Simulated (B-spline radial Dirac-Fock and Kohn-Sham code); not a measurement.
Method: Dirac-Fock ΔSCF + Breit + QED. Computed with an atomic code on a B-spline grid. Free atoms and ions in their tabulated ground configurations, energies from the vacuum level.

**Question.** Order these levels by binding energy, lowest first.
A. Re⁺ 3p1/2
B. Ta⁶⁺ 3d3/2
C. Er³⁺ 3s
D. P⁶⁺ 1s
E. Pa⁵⁺ 3d3/2
F. Au⁷⁺ 3p1/2

**Answer.** B (1892.7 eV), C (2261.1 eV), D (2298.6 eV), A (2703.4 eV), F (3277.6 eV), E (3675.6 eV).
